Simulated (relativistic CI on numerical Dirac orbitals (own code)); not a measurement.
**Mt VIII: computed level list**

These numbers are calculated, not measured: Dirac-Coulomb-Breit CI, KLI orbitals optimised for each configuration, model QED (radiative potential, 1s self-energy scaled to tabulated hydrogen-like ionisation energies), unscaled Slater integrals (own radial code, finite nucleus).

Configurations in the expansion (outside the closed core [Xe] 4f14 5d10 5f14 6s2): 6p⁶6d², 6p⁶6d7s, 6p⁶7s², 6p⁶6d6f, 6p⁶7s7p, 6p⁶6d7p, 6p⁵6d³, 6p⁶6f7s, 6p⁶6f², 6p⁶7p², 6p⁶6d6g, 6p⁶6d7d, 6p⁶6d8s, 6p⁶5g7s, 6p⁶6f7p, 6p⁶5g². Levels of other configurations are missing.

The lowest level is 6p⁶6d² ³F2, with 80 % of that term; Hund's rules for 6p⁶6d² give ³F with J = 2, in agreement.

```csv
No.,Configuration,Term,J,E (cm⁻¹),%,Next component (%),Lifetime (s),jj configuration (%)
1,6p⁶6d²,³F,2,0,80,18 ¹D,,6d3/2^2 (97)
2,6p⁶6d²,³P,0,18771,81,19 ¹S,8.73e-01,6d3/2^2 (94)
3,6p⁶6d²,³F,3,22539,100,,4.29e-03,6d3/2 6d5/2 (100)
4,6p⁶6d²,³P,2,31510,43,39 ¹D,7.02e-03,6d3/2 6d5/2 (96)
5,6p⁶6d²,³F,4,33700,55,45 ¹G,6.33e-02,6d3/2 6d5/2 (87)
6,6p⁶6d²,³P,1,35342,100,,1.14e-02,6d3/2 6d5/2 (100)
7,6p⁶6d²,¹G,4,54092,55,45 ³F,2.83e-03,6d5/2^2 (87)
8,6p⁶6d²,³P,2,57628,55,39 ¹D,2.83e-03,6d5/2^2 (96)
9,6p⁶6d²,¹S,0,80481,79,19 ³P,9.97e-04,6d5/2^2 (93)
10,6p⁶6d7s,³D,1,88272,100,,5.65e-04,6d3/2 7s (100)
11,6p⁶6d7s,³D,2,92248,80,18 ¹D,4.75e-04,6d3/2 7s (92)
12,6p⁶6d7s,³D,3,113592,100,,4.22e-04,6d5/2 7s (100)
13,6p⁶6d7s,¹D,2,124459,78,19 ³D,2.98e-04,6d5/2 7s (93)
14,6p⁶6d7p,³F°,2,175024,73,22 ¹D°,1.54e-10,6d3/2 7p1/2 (99)
15,6p⁶6d7p,³D°,1,182343,56,27 ¹P°,9.39e-11,6d3/2 7p1/2 (97)
16,6p⁶7s²,¹S,0,187540,97,1 6p⁶6d² ¹S,2.47e-05,closed (97)
17,6p⁶6d7p,³P°,2,205531,41,39 ³D°,9.50e-11,6d5/2 7p1/2 (98)
18,6p⁶6d7p,³F°,3,206481,50,25 ¹F°,1.08e-10,6d5/2 7p1/2 (98)
19,6p⁶6d7p,³D°,2,245279,47,25 ¹D°,4.59e-11,6d3/2 7p3/2 (99)
20,6p⁶6d7p,³P°,1,248816,44,36 ³D°,5.39e-11,6d3/2 7p3/2 (91)
21,6p⁶6d7p,³F°,3,249884,49,35 ¹F°,4.87e-11,6d3/2 7p3/2 (97)
22,6p⁶6d7p,³P°,0,250615,73,27 6p⁶7s7p ³P°,1.01e-10,6d3/2 7p3/2 (73)
23,6p⁶7s7p,³P°,0,263968,73,27 6p⁶6d7p ³P°,4.07e-11,7s 7p1/2 (73)
24,6p⁶7s7p,³P°,1,271162,59,21 6p⁶6d7p ³P°,4.48e-11,7s 7p1/2 (73)
25,6p⁶6d7p,³F°,4,273493,99,,6.34e-11,6d5/2 7p3/2 (99)
26,6p⁶6d7p,³D°,3,274282,60,38 ¹F°,3.97e-11,6d5/2 7p3/2 (97)
27,6p⁶6d7p,³P°,2,274519,51,37 ¹D°,4.68e-11,6d5/2 7p3/2 (99)
28,6p⁶6d7p,¹P°,1,283650,54,19 ³P°,6.65e-11,6d5/2 7p3/2 (80)
29,6p⁶6d6f,³H°,4,324330,56,34 ¹G°,,6d3/2 6f5/2 (86)
30,6p⁶6d6f,³F°,2,324772,59,25 ¹D°,,6d3/2 6f5/2 (87)
31,6p⁶6d6f,³G°,3,326666,64,14 ³F°,,6d3/2 6f5/2 (72)
32,6p⁶6d6f,³H°,4,328879,31,29 ³G°,,6d3/2 6f7/2 (80)
33,6p⁵6d³,⁵F°,2,330255,22,17 ³D°,2.13e-10,6p3/2^3 6d3/2^3 (69)
34,6p⁶6d6f,³F°,3,332246,47,23 ³D°,,6d3/2 6f7/2 (71)
35,6p⁶7s7p,³P°,2,332731,55,15 6p⁶6d6f ³P°,6.59e-11,7s 7p3/2 (55)
36,6p⁵6d³,⁵D°,1,332892,44,22 ⁵F°,6.36e-10,6p3/2^3 6d3/2^3 (75)
37,6p⁶6d6f,³H°,5,333661,77,10 ¹H°,,6d3/2 6f7/2 (83)
38,6p⁵6d³,⁵D°,0,337516,81,18 ³P°,7.57e-09,6p3/2^3 6d3/2^3 (71)
39,6p⁶6d6f,³D°,1,338688,46,19 ¹P°,,6d3/2 6f5/2 (76)
40,6p⁶7s7p,³P°,2,339480,35,17 6p⁶6d6f ³D°,5.20e-11,6d3/2 6f7/2 (45)
41,6p⁵6d³,⁵F°,3,340983,43,18 ⁵D°,9.01e-09,6p3/2^3 6d3/2^2 6d5/2 (64)
42,6p⁶6d6f,¹G°,4,349075,37,30 ³G°,,6d5/2 6f5/2 (57)
43,6p⁵6d³,⁵F°,4,350135,41,26 ⁵G°,2.74e-09,6p3/2^3 6d3/2^2 6d5/2 (74)
44,6p⁵6d³,⁵D°,3,350147,21,20 ³D°,3.37e-10,6p3/2^3 6d3/2^3 (49)
45,6p⁵6d³,⁵S°,2,350340,29,20 6p⁶6d6f ¹D°,1.93e-10,6p3/2^3 6d3/2^2 6d5/2 (52)
```

Energies count from the lowest computed level; ° marks odd parity; lifetimes are radiative, by E1, M1, E2 decay to levels of this space only; some are left blank where a channel outside the calculation adds to the decay or the decay crosses a small, uncertain gap. Filled j subshells are mostly left out of the jj labels.

The mean weight of the leading LS term, summed over parents, in these 45 levels is 60 %, and that of the leading jj configuration (from the same eigenvectors) 84 %, so jj coupling describes them better and the LS labels are nominal.

At this charge configurations can still be misplaced by up to about 7 % of their energy. Terms inside the open d or f shell come out 10 to 20 % too wide with unscaled integrals. Levels and lines within the n = 5 or 6 shells can be off by up to 10 % or somewhat more, and those that change n by about 2 %, since core polarisation is missing.

LS names give the leading component of a level, which can be under half, so a name can repeat, a term be missing and a line seem to break the LS rules.

Run time: the calculation behind this took 2.3 s (wall time) on one thread (processor not recorded).
